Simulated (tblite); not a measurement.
C8H14P (charge +1).
Cartesian coordinates in Å at the GFN2-xTB level; atoms count from 1:
```
atom  x, y, z in Å
C1     2.5927    2.0641   -1.0845
C2     2.6068    0.8200   -0.6115
C3     1.5323    0.2648    0.1348
C4     1.0152   -0.7816    0.8078
C5     1.2408   -2.1483    1.2747
P6    -0.1076    0.6129    0.7721
C7    -1.6868    0.5609   -0.2011
C8    -1.4465   -0.2269   -1.4811
C9    -2.7709   -0.0391    0.6900
H10    1.7496    2.7178   -0.9179
H11    3.4182    2.4671   -1.6435
H12    3.4483    0.1586   -0.7712
H13    2.1772   -2.5308    0.8729
H14    0.4243   -2.8037    0.9717
H15    1.2864   -2.1722    2.3644
H16   -0.2089    1.2996    1.9722
H17   -1.9385    1.6013   -0.4411
H18   -0.6529    0.2192   -2.0791
H19   -1.1796   -1.2594   -1.2612
H20   -2.3553   -0.2337   -2.0780
H21   -2.5532   -1.0801    0.9210
H22   -3.7276    0.0024    0.1748
H23   -2.8689    0.5138    1.6239
```

Computed values, GFN2-xTB/tblite, gas phase, harmonic and unscaled. The method is semi-empirical: single wavenumbers can be off by several per cent or more. Modes of hydrogen on phosphorus can be 10 to 20 % off. One conformer, not necessarily the lowest.

Harmonic wavenumbers (cm⁻¹): 31.8, 48.0, 66.5, 89.1, 108.1, 119.5, 198.8, 216.8, 233.4, 245.1, 271.4, 314.8, 338.3, 405.0, 464.2, 498.2, 571.6, 655.8, 659.0, 708.9, 820.5, 855.5, 901.8, 902.0, 937.1, 969.2, 984.2, 990.2, 1009.4, 1039.1, 1055.5, 1125.2, 1149.8, 1207.6, 1213.7, 1254.0, 1262.0, 1374.3, 1379.6, 1404.6, 1415.4, 1418.9, 1429.2, 1463.5, 1471.6, 1475.1, 1480.5, 1631.0, 1747.3, 2299.5, 2900.2, 2994.5, 3014.1, 3017.3, 3023.3, 3027.9, 3033.9, 3034.8, 3049.9, 3052.6, 3059.8, 3084.8, 3149.8.

A = 1756, B = 964.4, C = 758.5 MHz; mass 141.083 u (most abundant isotopes); point group C1, symmetry number 1.

Zero-point energy?

½Σν̃ = 41677 cm⁻¹ = 119.16 kcal/mol.

Entropy at 200 K, 1 bar (ideal gas, RRHO, classical rotation)?

Translation 38.79, rotation 28.71, vibration 29.33: S = 96.8 cal/(mol K).

And Cp and H(200 K) − H(0)?

Cp = 35.68 cal/(mol K), of which vibrations give 27.73 (their classical limit is 63 R = 125.2); H(200 K) − H(0) = 4.62 kcal/mol without the zero-point energy, 3.03 from vibrations.

What must be added to the electronic energy to get the Gibbs energy at 200 K and 1 bar?

ZPE + [H(200 K) − H(0)] − T·S = 119.16 + 4.62 − 19.37 = 104.41 kcal/mol.

Blend soft modes into free rotors: weight 1/[1 + (100 cm⁻¹/ν̃)⁴] for the oscillator and the rest for a rotor with moment μB/(μ + B), μ = h/(8π²ν), B = 10⁻⁴⁴ kg m². What vibrational entropy results?

26.43 cal/(mol K) in place of 29.33, which changes −T·S at 200 K by +0.58 kcal/mol.

Which modes carry the vibrational entropy at 200 K?

31.8 cm⁻¹: 4.92; 48.0 cm⁻¹: 4.11; 66.5 cm⁻¹: 3.47; 89.1 cm⁻¹: 2.90; 108.1 cm⁻¹: 2.54; 119.5 cm⁻¹: 2.35 cal/(mol K); the other 57 give 9.03 together.

Hindered rotation and anharmonicity are outside this model. Other conformers, if any are populated, would add a mixing term that is left out. The structure is chiral; the term R ln 2 for an equal mix with its mirror image is left out.
